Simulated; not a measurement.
Basis sets compared for WN(NMe2)3 (C6H18N4W). Charge 0, multiplicity 1. Geometry PBE-D4/def2-SVP. The program on 2 threads of AMD EPYC 7R13 on a shared host and a share (18 GiB) of an NVIDIA H100 80GB HBM3; times are rough, and most runs start from earlier orbitals.

```xyz
29

W     0.050    0.550   -0.368
N     0.178    1.954   -1.299
N     1.298    0.847    1.145
C     1.454   -0.179    2.164
C     2.129    2.012    1.400
H     2.508   -0.542    2.225
H     0.816   -1.064    1.955
H     1.173    0.198    3.177
H     1.984    2.766    0.605
H     1.879    2.480    2.382
H     3.211    1.738    1.436
N     0.599   -0.911   -1.593
C     0.603   -2.286   -1.120
C     1.027   -0.801   -2.978
H    -0.081   -2.932   -1.722
H     0.269   -2.356   -0.062
H     1.621   -2.740   -1.173
H     1.010    0.256   -3.300
H     2.063   -1.196   -3.114
H     0.362   -1.389   -3.655
N    -1.860    0.484    0.165
C    -2.912    1.432   -0.167
C    -2.342   -0.613    0.989
H    -3.741    0.936   -0.727
H    -2.506    2.249   -0.790
H    -3.360    1.876    0.754
H    -1.528   -1.328    1.237
H    -2.763   -0.248    1.957
H    -3.144   -1.195    0.475
```

In the def2 sets W takes a core potential; there is no spin–orbit coupling. Single mean-field runs in def2-TZVP are fitted with def2-universal-jkfit. The restricted singlet is unstable towards broken spin symmetry in Hartree–Fock (as tested in another run); at PBE-D4/def2-SVP, PBE0-D4/def2-SVP, PBE0-D4/def2-TZVP this wasn't settled.

```csv
level,functions,energy (Eh),HOMO (eV),LUMO (eV),wall time
PBE-D4/def2-SVP,262,-524.7971,-4.71,-0.93,1.9 s
PBE0-D4/def2-SVP,262,-524.7747,-5.91,-0.15,2.1 s
```

Question: Estimate the rows for PBE-D4/def2-TZVP, PBE0-D4/def2-TZVP (with forces).

Answer: 
```tsv
level	functions	energy (Eh)	HOMO (eV)	LUMO (eV)	wall time
PBE-D4/def2-TZVP	458	-525.3159	-4.80	-1.04	2.3 s
PBE0-D4/def2-TZVP (with forces)	458	-525.2863	-5.96	-0.23	3 s
```
